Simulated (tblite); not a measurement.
C₄H₈BFNO₂ (doublet state).
Bonds: C1–N2, N2–B3, B3–O4, O4–C5, C5–C6, C6–F7, C6–C8, C8–O9, B3–O9. Hydrogens: H10, H11, H12 on C1; H13, H14 on C5; H15 on C6; H16, H17 on C8.

Computed with GFN2-xTB (tblite), gas phase: L-BFGS steps from a force-field or distance-geometry start until the largest atomic force falls under 0.01 eV/Å.

Step 29: E = -807.8068 eV
```
atom  x, y, z in Å  |  force x, y, z in eV/Å
C1      3.1328   -0.2322    0.1774    0.010  -0.020   0.019
N2      2.0400   -0.3616    1.0285   -0.074   0.000  -0.051
B3      0.6837   -0.2136    0.6908   -0.042  -0.007  -0.003
O4      0.3329    0.6870   -0.2974    0.050   0.013  -0.030
C5     -1.0069    0.9163   -0.6411   -0.006   0.000  -0.012
C6     -1.9865    0.4791    0.4559   -0.019  -0.003   0.021
F7     -3.2469    0.3696   -0.0922   -0.049   0.056  -0.006
C8     -1.5930   -0.8816    1.0416   -0.024  -0.025  -0.005
O9     -0.2386   -0.9453    1.3861   -0.018  -0.019   0.067
H10     4.0347   -0.0120    0.7511    0.051   0.048   0.034
H11     2.9620    0.5344   -0.5907    0.028   0.046  -0.023
H12     3.2889   -1.1760   -0.3632    0.062  -0.032  -0.038
H13    -1.2405    0.3733   -1.5702   -0.005  -0.041   0.097
H14    -1.1178    1.9910   -0.8389   -0.008  -0.051   0.004
H15    -2.0552    1.2369    1.2469    0.055  -0.019  -0.012
H16    -2.1725   -1.0877    1.9491   -0.015   0.024  -0.014
H17    -1.8240   -1.6655    0.3059    0.007   0.029  -0.048
```

Step 30: E = -807.8087 eV
```
atom  x, y, z in Å  |  force x, y, z in eV/Å
C1      3.1339   -0.2302    0.1787    0.005  -0.023   0.029
N2      2.0370   -0.3669    1.0220   -0.075   0.002  -0.014
B3      0.6821   -0.2128    0.6879   -0.057  -0.043  -0.038
O4      0.3318    0.6884   -0.3000    0.043   0.017  -0.020
C5     -1.0084    0.9140   -0.6441   -0.014  -0.005   0.002
C6     -1.9861    0.4816    0.4562   -0.002  -0.033   0.058
F7     -3.2502    0.3780   -0.0857   -0.014   0.075   0.021
C8     -1.5945   -0.8810    1.0394   -0.039  -0.030   0.009
O9     -0.2394   -0.9508    1.3775    0.003  -0.001   0.063
H10     4.0284   -0.0078    0.7612    0.088   0.059   0.038
H11     2.9659    0.5355   -0.5893    0.024   0.074  -0.040
H12     3.2981   -1.1719   -0.3607    0.070  -0.064  -0.053
H13    -1.2432    0.3653   -1.5694   -0.002  -0.029   0.089
H14    -1.1201    1.9876   -0.8435   -0.016  -0.035  -0.019
H15    -2.0406    1.2363    1.2517    0.019  -0.010  -0.040
H16    -2.1665   -1.0898    1.9500   -0.050   0.049   0.012
H17    -1.8351   -1.6635    0.3076    0.017  -0.003  -0.096
```

Step 31: E = -807.8109 eV
```
atom  x, y, z in Å  |  force x, y, z in eV/Å
C1      3.1373   -0.2270    0.1816    0.004  -0.019   0.026
N2      2.0336   -0.3706    1.0141   -0.058   0.003   0.002
B3      0.6799   -0.2141    0.6810   -0.052  -0.083  -0.058
O4      0.3317    0.6938   -0.3030    0.000  -0.012   0.027
C5     -1.0101    0.9116   -0.6471   -0.014  -0.010   0.021
C6     -1.9853    0.4837    0.4574    0.027  -0.063   0.080
F7     -3.2542    0.3901   -0.0777    0.038   0.091   0.057
C8     -1.5988   -0.8822    1.0369   -0.026  -0.086   0.022
O9     -0.2391   -0.9652    1.3621   -0.055   0.060  -0.007
H10     4.0244   -0.0007    0.7744    0.085   0.058   0.024
H11     2.9735    0.5381   -0.5885    0.024   0.073  -0.027
H12     3.3114   -1.1675   -0.3568    0.074  -0.065  -0.047
H13    -1.2449    0.3546   -1.5664   -0.002  -0.022   0.062
H14    -1.1252    1.9834   -0.8500   -0.024  -0.019  -0.043
H15    -2.0224    1.2353    1.2568   -0.024   0.002  -0.057
H16    -2.1602   -1.0872    1.9560   -0.051   0.066  -0.012
H17    -1.8587   -1.6641    0.3089    0.055   0.027  -0.069
```

Step 32: E = -807.8138 eV
```
atom  x, y, z in Å  |  force x, y, z in eV/Å
C1      3.1392   -0.2256    0.1830    0.017  -0.006   0.007
N2      2.0279   -0.3781    1.0041    0.007   0.002   0.015
B3      0.6754   -0.2142    0.6776   -0.019  -0.114  -0.090
O4      0.3310    0.6943   -0.3071   -0.041  -0.015   0.047
C5     -1.0122    0.9080   -0.6492   -0.015  -0.024   0.048
C6     -1.9852    0.4854    0.4596    0.051  -0.059   0.076
F7     -3.2584    0.4043   -0.0695    0.087   0.094   0.093
C8     -1.6020   -0.8830    1.0346   -0.033  -0.054   0.025
O9     -0.2424   -0.9681    1.3572   -0.040   0.068  -0.027
H10     4.0191    0.0068    0.7875    0.045   0.039  -0.011
H11     2.9799    0.5420   -0.5880    0.026   0.039   0.014
H12     3.3261   -1.1646   -0.3567    0.067  -0.025  -0.013
H13    -1.2488    0.3419   -1.5609   -0.007  -0.014   0.014
H14    -1.1280    1.9780   -0.8557   -0.038  -0.001  -0.068
H15    -2.0039    1.2342    1.2616   -0.068   0.023  -0.052
H16    -2.1572   -1.0892    1.9557   -0.097   0.063   0.012
H17    -1.8675   -1.6601    0.3057    0.059  -0.016  -0.091
```

**Question.** Estimate the geometry and energy of step 33. (The exact step hangs on the optimiser's Hessian estimate; all steps are aligned on step 32, rigid shifts and turns removed.)

**Answer.** E = -807.8172 eV, largest force 0.179 eV/Å
```
atom  x, y, z in Å  |  force x, y, z in eV/Å
C1      3.1431   -0.2234    0.1858    0.030   0.009  -0.014
N2      2.0225   -0.3843    0.9932    0.076  -0.005   0.005
B3      0.6707   -0.2178    0.6697    0.028  -0.128  -0.097
O4      0.3300    0.6972   -0.3105   -0.080  -0.027   0.066
C5     -1.0148    0.9040   -0.6506   -0.011  -0.031   0.055
C6     -1.9837    0.4861    0.4635    0.059  -0.026   0.045
F7     -3.2614    0.4223   -0.0585    0.110   0.083   0.115
C8     -1.6077   -0.8860    1.0325   -0.021  -0.035   0.014
O9     -0.2457   -0.9763    1.3466   -0.061   0.065  -0.056
H10     4.0157    0.0167    0.8022   -0.018   0.011  -0.052
H11     2.9892    0.5472   -0.5871    0.027  -0.012   0.066
H12     3.3446   -1.1613   -0.3554    0.051   0.036   0.032
H13    -1.2523    0.3273   -1.5539   -0.013  -0.009  -0.032
H14    -1.1338    1.9720   -0.8640   -0.048  -0.003  -0.078
H15    -1.9841    1.2332    1.2657   -0.095   0.043  -0.020
H16    -2.1555   -1.0868    1.9592   -0.108   0.040  -0.004
H17    -1.8840   -1.6582    0.3011    0.075  -0.013  -0.047
```

The energy changes by -0.0034 eV. The first-order estimate −F·Δx gives -0.0046 eV and the mean of the old and new forces, exact on a quadratic surface, -0.0034 eV. The step makes an angle of 77° with the force vector and moves no atom by more than 0.021 Å.

What follows is the cost of the whole relaxation. The run took 0.51 s of wall time on one thread of an INTEL XEON PLATINUM 8581C at 2.10 GHz, no GPU, shared host with 80 logical CPUs at a one-minute load of 15.

Hardware: one thread of Intel Xeon Platinum 8581C. The machine was shared with other jobs.
